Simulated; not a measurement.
Values are calculated unless marked as measured or tabulated.
Isoelectronic series with 19 electrons, all held in the configuration [Ar] 3d1, which need not be the ground one along the series. Code: a radial shooting solver on a logarithmic mesh with Libxc functionals. Model: scalar-relativistic Kohn-Sham, BLYP, spin-polarised, spherical densities, finite nucleus; open shells are filled with parallel spins first (spin-orbit coupling, left out, can overturn this in heavy ions); Fermi nuclear charge, rms radius of each element as measured or else 0.836 A^(1/3) + 0.57 fm. Total energies (hartree) and orbital eigenvalues (hartree) (* marks an orbital that is empty in some or all of the ions):

ion    E (hartree)   3d down*      3d up    3p down      3p up
Pd27+  -4561.35939  -51.23871  -51.41490  -57.06522  -57.20843
Xe35+  -6508.75954  -82.36122  -82.58107  -90.16239  -90.33704
Sm43+   -8842.5865  -120.7361  -120.9995  -131.0021  -131.2087
Yb51+  -11590.1940  -166.4270  -166.7337  -179.8381  -180.0775
Pt59+  -14787.3443  -219.5142  -219.8643  -236.9783  -237.2514
Rn67+  -18480.8160  -280.0938  -280.4874  -302.7886  -303.0967
Pu75+  -22734.0242  -348.2760  -348.7130  -377.6990  -378.0435
No83+  -27636.1276  -424.1837  -424.6645  -462.2104  -462.5931
Ds91+  -33309.6189  -507.9550  -508.4798  -556.9072  -557.3302
Og99+  -39941.9835  -599.7381  -600.3075  -662.4645  -662.9304

Timing: 10 timed runs behind this needed 0.17 to 0.2 s of wall time each (median 0.18 s), on one thread (processor not recorded).
